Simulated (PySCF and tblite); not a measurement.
The numbers below are computed, except where a source is named.
C3H4BNO2, numbered as in [N:1]#[C:2][B:3]1[O:4][CH2:5][CH2:6][O:7]1.

Search: ETKDG and KDG, UFF, GFN2-xTB, 90 starts; geometries at PBE0-D3(BJ)/def2-SVP. Weights use B3LYP-D3(BJ)/def2-TZVP (IEF-PCM, chloroform) energies plus GFN2-xTB zero-point and thermal terms (modes under about 100 cm⁻¹ blended into free rotors). Symmetry numbers and mirror images are counted. Conformers within 3 kcal/mol (GFN2-xTB free energy) were kept, 8 at most. Couplings: B3LYP/pcJ-1 (gas phase; spin-dipole term only for pairs with B, N, F, Si or P). Couplings are for ¹¹B, ¹³C, ¹H, ¹⁵N, ¹⁷O; a prime marks the second kind of pair between the same two sets of atoms. Programs: PySCF with density fitting and tblite.

The 5-ring runs over atoms 3–4–5–6–7.

| conformer | shape | weight % |
| --- | --- | --- |
| 1 | 5-ring flat | 100.0 |

Problem. Give the couplings in each conformer and the averages at 298.15 K (pairs that fast motion interchanges averaged).

Solution. 
| coupling | pairs | 1 | average (Hz) |
| --- | --- | --- | --- |
| ¹J(N1,C2) | 1 | -19.2 | -19.2 |
| ²J(N1,B3) | 1 | -2.7 | -2.7 |
| ³J(N1,O4) | 2 | 0.6 | 0.6 |
| ¹J(C2,B3) | 1 | 134.2 | 134.2 |
| ²J(C2,O4) | 2 | -15.9 | -15.9 |
| ⁴J(C2,H5) | 4 | -0.5 | -0.5 |
| ¹J(B3,O4) | 2 | -7.0 | -7.0 |
| ²J(B3,C5) | 2 | 1.9 | 1.9 |
| ³J(B3,H5) | 4 | 2.1 | 2.1 |
| ¹J(O4,C5) | 2 | 20.5 | 20.5 |
| ²J(O4,C6) | 2 | 0.1 | 0.1 |
| ²J(O4,H5) | 4 | -7.1 | -7.1 |
| ³J(O4,H6) | 4 | -0.2 | -0.2 |
| ¹J(C5,C6) | 1 | 32.9 | 32.9 |
| ¹J(C5,H5) | 4 | 155.7 | 155.7 |
| ²J(C5,H6) | 4 | 0.2 | 0.2 |
| ²J(H5,H5) | 2 | -10.8 | -10.8 |
| ³J(H5,H6) | 2 | 8.4 | 8.4 |
| ³J(H5,H6′) | 2 | 11.7 | 11.7 |

The calculation behind this (11 atoms in its input) took 1.7 min on one thread of Arm Neoverse N1. The host was shared with other jobs, which can slow a run.
